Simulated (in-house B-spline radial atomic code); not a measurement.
Orbital energies and mean radii along the 113-electron series, configuration [Rn] 5f14 6d10 7s2 7p1. The effective charge is n√(-2ε), a non-relativistic measure. Computed with a radial B-spline atomic code at the basis-set limit: non-relativistic Hartree-Fock, average of the configuration, point nuclei.

For ions that NIST doesn't list, the configuration is carried over from the isoelectronic series.

This level leaves out relativity, spin-orbit splitting included, which matters for heavy ions.

| ion | Z | energy of 5d (Eh) | mean radius of 5d (bohr) | energy of 6d (Eh) | mean radius of 6d (bohr) | effective charge of 5d |
| --- | --- | --- | --- | --- | --- | --- |
| Fl+ | 114 | -13.412 | 0.5774 | -1.3805 | 1.4705 | 25.896 |
| Mc2+ | 115 | ? | ? | ? | ? | ? |
| Lv3+ | 116 | ? | ? | ? | ? | ? |
| Ts4+ | 117 | -16.965 | 0.54939 | -3.1292 | 1.2936 | 29.125 |
| Og5+ | 118 | -18.272 | 0.54063 | -3.8033 | 1.2472 | 30.226 |

**Question.** Fill in the row of Mc2+.

**Answer.** energy of 5d (Eh): -14.53; mean radius of 5d (bohr): 0.56776; energy of 6d (Eh): -1.9129; mean radius of 6d (bohr): 1.4038; effective charge of 5d: 26.954.

**Question.** Fill in the row of Lv3+.

**Answer.** energy of 5d (Eh): -15.717; mean radius of 5d (bohr): 0.55843; energy of 6d (Eh): -2.4978; mean radius of 6d (bohr): 1.3454; effective charge of 5d: 28.033.

**Question.** How does the screening of 5d change?

**Answer.** Z less the effective charge goes from 88.10 at Z = 114 to 87.77 at Z = 118.

Timing: 5 timed runs behind this took 0.12 to 0.17 s of wall time each (median 0.13 s), on one thread (processor not recorded).
